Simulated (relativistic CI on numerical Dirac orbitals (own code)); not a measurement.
Energy levels of Fm LXXV

Calculated at this level of theory: Dirac-Coulomb-Breit CI, separate exchange-only KLI orbitals for each configuration, a model potential for QED, unscaled Slater integrals (own radial code, finite nucleus).

Configuration list (outside the closed core [Ne]): 3s²3p⁶3d⁸, 3s²3p⁵3d⁹, 3s²3p⁴3d¹⁰, 3s3p⁶3d⁹, 3p⁶3d¹⁰, 3s3p⁵3d¹⁰, 3s²3p⁶3d⁷4s, 3s²3p⁶3d⁷4p, 3s²3p⁴3d⁹4s, 3s²3p⁶3d⁷4d, 3s²3p⁵3d⁸4s, 3s²3p⁶3d⁷4f, 3s²3p⁴3d⁹4p, 3s²3p⁴3d⁹4d, 3s²3p⁵3d⁸4p, 3s²3p⁶3d⁶4s². Levels of other configurations are missing.

| No. | Configuration | Term | J | E (eV) | % | Next component (%) | jj configuration (%) |
| --- | --- | --- | --- | --- | --- | --- | --- |
| 41 | 3d⁷(2D)4p | ³P° | 2 | 3546.71 | 29 | 27 ³D° | 3d5/2^3 4p1/2 (99) |
| 42 | 3d⁷(2D)4p | ³F° | 3 | 3548.10 | 27 | 23 ³D° | 3d5/2^3 4p1/2 (99) |
| 43 | 3s3p⁵3d¹⁰ | ¹P° | 1 | 3585.39 | 64 | 36 ³P° | 3s 3p3/2^3 (100) |
| 44 | 3d⁷(4F)4s | ⁵F | 4 | 3632.91 | 72 | 11 ¹G | 3d3/2^3 3d5/2^4 4s (100) |
| 45 | 3d⁷(4F)4s | ³F | 3 | 3636.58 | 46 | 33 ⁵F | 3d3/2^3 3d5/2^4 4s (100) |
| 46 | 3d⁷(4F)4s | ⁵F | 5 | 3640.84 | 40 | 26 ³H | 3d3/2^3 3d5/2^4 4s (100) |
| 47 | 3d⁷(4F)4s | ³F | 4 | 3644.73 | 40 | 37 ³H | 3d3/2^3 3d5/2^4 4s (100) |
| 48 | 3d⁷(4P)4s | ⁵P | 2 | 3650.18 | 33 | 22 ³D | 3d3/2^3 3d5/2^4 4s (100) |
| 49 | 3d⁷(2D)4s | ³D | 1 | 3650.28 | 27 | 26 ³P | 3d3/2^3 3d5/2^4 4s (100) |
| 50 | 3d⁷(4P)4s | ⁵P | 3 | 3651.96 | 53 | 25 ³D | 3d3/2^3 3d5/2^4 4s (100) |
| 51 | 3d⁷(2H)4s | ³H | 6 | 3652.67 | 100 |  | 3d3/2^3 3d5/2^4 4s (100) |
| 52 | 3d⁷(2P)4s | ³P | 1 | 3655.24 | 48 | 23 ⁵P | 3d3/2^3 3d5/2^4 4s (100) |
| 53 | 3d⁷(2H)4s | ¹H | 5 | 3656.05 | 59 | 40 ³H | 3d3/2^3 3d5/2^4 4s (100) |
| 54 | 3d⁷(2P)4s | ³P | 0 | 3657.49 | 100 |  | 3d3/2^3 3d5/2^4 4s (100) |
| 55 | 3d⁷(4P)4s | ³P | 2 | 3657.50 | 45 | 18 ¹D | 3d3/2^3 3d5/2^4 4s (100) |
| 56 | 3d⁷(2F)4s | ³F | 4 | 3666.97 | 64 | 18 ³G | 3d3/2^3 3d5/2^4 4s (100) |
| 57 | 3d⁷(2F)4s | ³F | 3 | 3668.21 | 47 | 29 ³G | 3d3/2^3 3d5/2^4 4s (100) |
| 58 | 3d⁷(2F)4s | ¹F | 3 | 3672.95 | 41 | 30 ³D | 3d3/2^3 3d5/2^4 4s (100) |
| 59 | 3d⁷(2F)4s | ³F | 2 | 3673.60 | 58 | 19 ¹D | 3d3/2^3 3d5/2^4 4s (100) |
| 60 | 3d⁷(2D)4s | ³D | 1 | 3701.32 | 89 | 5 ¹P | 3d3/2^3 3d5/2^4 4s (100) |
| 61 | 3d⁷(2D)4s | ³D | 2 | 3702.74 | 53 | 36 ¹D | 3d3/2^3 3d5/2^4 4s (100) |
| 62 | 3d⁷(4F)4p | ⁵F° | 3 | 3797.29 | 30 | 24 ⁵D° | 3d3/2^3 3d5/2^4 4p1/2 (100) |
| 63 | 3d⁷(4F)4p | ⁵G° | 4 | 3797.48 | 35 | 23 ³G° | 3d3/2^3 3d5/2^4 4p1/2 (100) |
| 64 | 3d⁷(2H)4p | ³I° | 5 | 3805.24 | 28 | 26 ³G° | 3d3/2^3 3d5/2^4 4p1/2 (100) |
| 65 | 3d⁷(4F)4p | ⁵D° | 4 | 3807.24 | 24 | 24 ³F° | 3d3/2^3 3d5/2^4 4p1/2 (100) |
| 66 | 3d⁷(2D)4p | ³F° | 2 | 3813.05 | 30 | 20 ⁵G° | 3d3/2^3 3d5/2^4 4p1/2 (100) |
| 67 | 3d⁷(2D)4p | ³D° | 1 | 3813.12 | 38 | 28 ⁵D° | 3d3/2^3 3d5/2^4 4p1/2 (100) |
| 68 | 3d⁷(4P)4p | ⁵P° | 2 | 3814.45 | 21 | 19 ³D° | 3d3/2^3 3d5/2^4 4p1/2 (100) |
| 69 | 3d⁷(2P)4p | ³P° | 0 | 3815.65 | 43 | 40 ⁵D° | 3d3/2^3 3d5/2^4 4p1/2 (100) |
| 70 | 3d⁷(2H)4p | ³I° | 6 | 3816.33 | 39 | 33 ¹I° | 3d3/2^3 3d5/2^4 4p1/2 (100) |
| 71 | 3d⁷(2H)4p | ³G° | 5 | 3819.72 | 61 | 20 ³H° | 3d3/2^3 3d5/2^4 4p1/2 (100) |
| 72 | 3d⁷(4P)4p | ³D° | 3 | 3820.36 | 32 | 19 ⁵D° | 3d3/2^3 3d5/2^4 4p1/2 (100) |
| 73 | 3d⁷(2P)4p | ³D° | 1 | 3821.31 | 35 | 17 ⁵P° | 3d3/2^3 3d5/2^4 4p1/2 (100) |
| 74 | 3d⁷(2F)4p | ³G° | 4 | 3830.15 | 30 | 27 ¹G° | 3d3/2^3 3d5/2^4 4p1/2 (100) |
| 75 | 3d⁷(2F)4p | ³F° | 3 | 3831.32 | 33 | 27 ³G° | 3d3/2^3 3d5/2^4 4p1/2 (100) |
| 76 | 3d⁷(2F)4p | ³G° | 3 | 3836.98 | 30 | 28 ¹F° | 3d3/2^3 3d5/2^4 4p1/2 (100) |
| 77 | 3d⁷(2F)4p | ³F° | 2 | 3838.05 | 26 | 24 ³D° | 3d3/2^3 3d5/2^4 4p1/2 (100) |
| 78 | 3d⁷(2D)4p | ³F° | 2 | 3863.71 | 67 | 20 ¹D° | 3d3/2^3 3d5/2^4 4p1/2 (100) |
| 79 | 3d⁷(2D)4p | ³D° | 1 | 3869.01 | 45 | 31 ¹P° | 3d3/2^3 3d5/2^4 4p1/2 (100) |
| 80 | 3d⁷(4F)4s | ⁵F | 3 | 3925.84 | 47 | 25 ³D | 3d3/2^2 3d5/2^5 4s (100) |
| 81 | 3d⁷(4F)4s | ⁵F | 2 | 3926.86 | 54 | 14 ³F | 3d3/2^2 3d5/2^5 4s (100) |
| 82 | 3d⁷(4F)4s | ³F | 2 | 3934.15 | 37 | 32 ⁵P | 3d3/2^2 3d5/2^5 4s (100) |
| 83 | 3d⁷(2P)4s | ³P | 1 | 3934.30 | 41 | 32 ⁵F | 3d3/2^2 3d5/2^5 4s (100) |
| 84 | 3d⁷(2G)4s | ³G | 5 | 3937.53 | 38 | 30 ³H | 3d3/2^2 3d5/2^5 4s (100) |
| 85 | 3d⁷(2H)4s | ³H | 4 | 3937.87 | 47 | 33 ³G | 3d3/2^2 3d5/2^5 4s (100) |
| 86 | 3d⁷(2G)4s | ¹G | 4 | 3941.90 | 37 | 36 ³F | 3d3/2^2 3d5/2^5 4s (100) |
| 87 | 3d⁷(4P)4s | ³P | 1 | 3942.07 | 41 | 29 ⁵P | 3d3/2^2 3d5/2^5 4s (100) |
| 88 | 3d⁷(2G)4s | ³G | 3 | 3942.68 | 47 | 29 ³F | 3d3/2^2 3d5/2^5 4s (100) |
| 89 | 3d⁷(4P)4s | ³P | 0 | 3944.87 | 100 |  | 3d3/2^2 3d5/2^5 4s (100) |
| 90 | 3d⁷(2D)4s | ³D | 3 | 3979.86 | 62 | 13 ⁵P | 3d3/2^2 3d5/2^5 4s (100) |
| 91 | 3d⁷(2D)4s | ¹D | 2 | 3982.72 | 38 | 25 ³D | 3d3/2^2 3d5/2^5 4s (100) |
| 92 | 3d⁷(4F)4p | ⁵G° | 6 | 4050.24 | 52 | 40 ³H° | 3d5/2^3 4p3/2 (99) |
| 93 | 3d⁷(2G)4p | ³G° | 5 | 4050.25 | 46 | 34 ⁵F° | 3d5/2^3 4p3/2 (98) |
| 94 | 3d⁷(4F)4p | ³D° | 3 | 4054.21 | 39 | 22 ¹F° | 3d5/2^3 4p3/2 (98) |
| 95 | 3d⁷(4F)4p | ³F° | 4 | 4055.99 | 46 | 18 ⁵D° | 3d5/2^3 4p3/2 (98) |
| 96 | 3d⁷(2D)4p | ³P° | 0 | 4067.29 | 59 | 32 ¹S° | 3d5/2^3 4p3/2 (97) |
| 97 | 3d⁷(2P)4p | ³P° | 2 | 4071.60 | 34 | 25 ¹D° | 3d5/2^3 4p3/2 (98) |
| 98 | 3d⁷(2P)4p | ³D° | 3 | 4072.17 | 55 | 16 ³F° | 3d5/2^3 4p3/2 (98) |
| 99 | 3d⁷(2P)4p | ¹P° | 1 | 4076.94 | 31 | 23 ³D° | 3d5/2^3 4p3/2 (98) |
| 100 | 3d⁷(2D)4p | ³F° | 4 | 4083.81 | 53 | 21 ⁵D° | 3d5/2^3 4p3/2 (98) |
| 101 | 3d⁷(2D)4p | ³P° | 2 | 4084.29 | 34 | 23 ¹D° | 3d5/2^3 4p3/2 (98) |
| 102 | 3d⁷(2D)4p | ³D° | 3 | 4087.87 | 43 | 20 ¹F° | 3d5/2^3 4p3/2 (98) |
| 103 | 3d⁷(4F)4p | ⁵G° | 3 | 4089.77 | 42 | 27 ³F° | 3d3/2^2 3d5/2^5 4p1/2 (100) |
| 104 | 3d⁷(4F)4p | ³D° | 2 | 4090.22 | 26 | 25 ⁵F° | 3d3/2^2 3d5/2^5 4p1/2 (100) |
| 105 | 3d⁷(2D)4p | ³P° | 1 | 4091.86 | 30 | 30 ¹P° | 3d5/2^3 4p3/2 (98) |
| 106 | 3d⁷(4F)4p | ³D° | 1 | 4096.82 | 31 | 27 ⁵D° | 3d3/2^2 3d5/2^5 4p1/2 (100) |
| 107 | 3d⁷(2H)4p | ³I° | 5 | 4100.00 | 40 | 22 ¹H° | 3d3/2^2 3d5/2^5 4p1/2 (100) |
| 108 | 3d⁷(2P)4p | ³D° | 2 | 4100.44 | 28 | 21 ⁵D° | 3d3/2^2 3d5/2^5 4p1/2 (100) |
| 109 | 3d⁷(2G)4p | ³H° | 4 | 4102.27 | 33 | 31 ³G° | 3d3/2^2 3d5/2^5 4p1/2 (100) |
| 110 | 3d⁷(4P)4p | ⁵D° | 0 | 4102.77 | 44 | 40 ³P° | 3d3/2^2 3d5/2^5 4p1/2 (100) |

Energies count from the lowest computed level; ° marks odd parity. Percentages are summed over parent terms; the parents shown are those of the largest component, closed shells are left out there. Filled j subshells are mostly left out of the jj labels.

The mean weight of the leading LS term, summed over parents, in these 70 levels is 45 %, and that of the leading jj configuration (from the same eigenvectors) 99 %, so jj coupling describes them better and the LS labels are nominal.

At this charge energies of transitions that change n are usually good to better than 1 %, and those within a shell (Δn = 0) to a few per cent.

LS names give the leading component of a level, which can be under half, so a name can repeat, a term be missing and a line seem to break the LS rules.

Time and hardware: the calculation behind this took 0.71 s of wall time on one thread (processor not recorded).
